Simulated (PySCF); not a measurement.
Intended: C7H15N2 (SMILES C[CH]NC(C)=NC(C)C), doublet, geometry from GFN2-xTB, PBE0/STO-3G (PySCF).

Here is a job for PySCF.
```python
from pyscf import gto, scf, dft

mol = gto.Mole()
mol.atom = '''
    C    -3.420056   -1.597763    0.176505
    C    -2.006349   -1.160448    0.154906
    N    -1.689458    0.157373    0.059383
    C    -0.426847    0.667147   -0.055032
    C    -0.357716    2.178691   -0.113803
    N     0.549685   -0.161215   -0.113423
    C     1.916861    0.263436   -0.214234
    C     2.547757    0.278647    1.183683
    C     2.650365   -0.734252   -1.112300
    H    -4.078469   -0.777320    0.461459
    H    -3.749026   -1.965708   -0.802994
    H    -3.558447   -2.415351    0.884502
    H    -1.187829   -1.848651    0.088333
    H    -2.457648    0.814580    0.091242
    H     0.304786    2.558323    0.662344
    H    -1.341135    2.623173    0.021313
    H     0.037196    2.498121   -1.078251
    H     2.017641    1.271740   -0.653033
    H     2.460331   -0.707771    1.631512
    H     3.598758    0.550886    1.121283
    H     2.036499    0.993352    1.825346
    H     3.703659   -0.474858   -1.188813
    H     2.555801   -1.733532   -0.697006
    H     2.212193   -0.732842   -2.107306
'''
mol.basis = 'sto-3g'
mol.charge = 0
mol.spin = 1
mol.verbose = 4
mol.build()

mf = dft.UKS(mol)
mf.xc = 'pb0e'
mf.kernel()
mf.analyze()
```

It wrote (shortened):

```
[INPUT] 20 H      3.598758000000   0.550886000000   1.121283000000 AA    6.800667008588   1.041023665857   2.118917778131 Bohr   0.0
[INPUT] 21 H      2.036499000000   0.993352000000   1.825346000000 AA    3.848425362951   1.877163225289   3.449404022570 Bohr   0.0
[INPUT] 22 H      3.703659000000  -0.474858000000  -1.188813000000 AA    6.998901168781  -0.897351568059  -2.246530983323 Bohr   0.0
[INPUT] 23 H      2.555801000000  -1.733532000000  -0.697006000000 AA    4.829763918890  -3.275900708170  -1.317150447179 Bohr   0.0
[INPUT] 24 H      2.212193000000  -0.732842000000  -2.107306000000 AA    4.180438904680  -1.384870672579  -3.982231200653 Bohr   0.0

nuclear repulsion = 461.460183787062
number of shells = 42
number of NR pGTOs = 180
number of NR cGTOs = 60
basis = sto-3g
ecp = {}

******** <class 'pyscf.dft.uks.UKS'> ********
method = UKS
initial guess = minao
damping factor = 0
level_shift factor = 0
DIIS = <class 'pyscf.scf.diis.CDIIS'>
diis_start_cycle = 1
diis_space = 8
diis_damp = 0
SCF conv_tol = 1e-09
SCF conv_tol_grad = None
SCF max_cycles = 50
direct_scf = True
direct_scf_tol = 1e-13
number electrons alpha = 36  beta = 35
XC library pyscf.dft.libxc version 7.1.2
    S. Lehtola, C. Steigemann, M. J. T. Oliveira, and M. A. L. Marques,  SoftwareX 7, 1–5 (2018)
XC functionals = pb0e
Traceback (most recent call last):
  File "input.py", line 38, in <module>
  File "<string>", line 2, in kernel
  File "site-packages/pyscf/scf/hf.py", line 2089, in scf
  File "site-packages/pyscf/dft/uks.py", line 184, in dump_flags
  File "site-packages/pyscf/dft/rks.py", line 367, in dump_flags
  File "site-packages/pyscf/dft/libxc.py", line 301, in xc_reference
  File "site-packages/pyscf/dft/libxc.py", line 1435, in _get_xc
  File "site-packages/pyscf/dft/libxc.py", line 1426, in _get_system_xc
  File "site-packages/pyscf/dft/libxc.py", line 1279, in __init__
  File "site-packages/pyscf/dft/libxc.py", line 686, in parse_xc
  File "site-packages/pyscf/dft/libxc.py", line 637, in parse_token
KeyError: "LibXCFunctional: name 'PB0E' not found."
```

### Question
What went wrong, and how is it mended?

### Answer
The functional is misspelt as pb0e. The program stops before any SCF cycle: `KeyError: "LibXCFunctional: name 'PB0E' not found."`. Mend: type pbe0.
```diff
 mf = dft.UKS(mol)
-mf.xc = 'pb0e'
+mf.xc = 'pbe0'
 mf.kernel()
```
The mended run converges to -380.05230 Eh.
